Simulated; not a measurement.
Values are calculated unless marked as measured or tabulated.
Bk51+, configuration [Kr] 4d10. Level of theory: Dirac Kohn-Sham, BLYP, spin-unpolarised, spherical densities, finite nucleus; Fermi nuclear charge, rms radius 5.82 fm (estimated from 0.836 A^(1/3) + 0.57 fm) (a radial shooting solver on a logarithmic mesh with Libxc functionals).

Normalised radial functions P(r) = r R(r) (large component), r in bohr:

```
   r/bohr * 4d3/2 (the largest magnitude, 2.11, reaches the edge; | marks zero)
 0.000973                             *
 0.001429                             *
 0.002081                             *
 0.003055                             *
 0.004449                             *
 0.006531                             *
 0.009513                             |*
  0.01397                             |*
  0.02034                             |  *
  0.02986                             |     *
  0.04349                             |          *
  0.06386                             |               *
    0.093                             |               *
   0.1365                             |   *
   0.2005           *                 |
    0.292  *                          |
   0.4286              *              |
   0.6243                          *  |
   0.9166                             *
    1.335                             *
```

4d3/2: eigenvalue -3117.3 eV, 1 radial node at r = 0.147 bohr, <r> = 0.290 bohr, 90 % of the charge inside 0.424 bohr.

Timing: the run behind this needed 0.11 s of wall time on one thread (processor not recorded).
